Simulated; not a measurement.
Results of a calculation; reference values are marked as such.
Task: The mean radii <r> (bohr) of the occupied orbitals of an atom or ion are listed with their occupations. Level of theory: Dirac Kohn-Sham, relativistic LDA (MacDonald-Vosko exchange, VWN5 correlation), spin-unpolarised, spherical densities, finite nucleus; Fermi nuclear charge, rms radius of each element as measured or else 0.836 A^(1/3) + 0.57 fm (a radial shooting solver on a logarithmic mesh with Libxc functionals).

| orbital | occ. | <r> |
|---|---|---|
| 1s1/2 | 2 | 0.01267 |
| 2s1/2 | 2 | 0.05229 |
| 2p1/2 | 2 | 0.04200 |
| 2p3/2 | 4 | 0.05286 |
| 3s1/2 | 2 | 0.1363 |
| 3p1/2 | 2 | 0.1275 |
| 3p3/2 | 4 | 0.1469 |
| 3d3/2 | 4 | 0.1261 |
| 3d5/2 | 6 | 0.1318 |
| 4s1/2 | 2 | 0.2934 |
| 4p1/2 | 2 | 0.2903 |
| 4p3/2 | 4 | 0.3272 |
| 4d3/2 | 4 | 0.3205 |
| 4d5/2 | 6 | 0.3311 |
| 4f5/2 | 6 | 0.3127 |
| 4f7/2 | 8 | 0.3177 |
| 5s1/2 | 2 | 0.5752 |
| 5p1/2 | 2 | 0.5872 |
| 5p3/2 | 4 | 0.6460 |
| 5d3/2 | 2 | 0.6747 |

Name the element and its charge. Open shells, if any, fill j = l - 1/2 first.

Result: Z = 97, berkelium, charge +27: Bk27+ in [Xe] 4f14 5d2. The 1s radius gives Z: for a bare nucleus <r> = (2 gamma + 1)/(2Z) with gamma = sqrt(1 - (Z/c)^2), 0.01244 bohr for Z = 97, and screening makes it slightly larger (0.01267 here). The occupations add up to 70, and the charge is Z minus that.

Timing: the calculation behind this took 0.14 s (wall time) on one thread (processor not recorded).
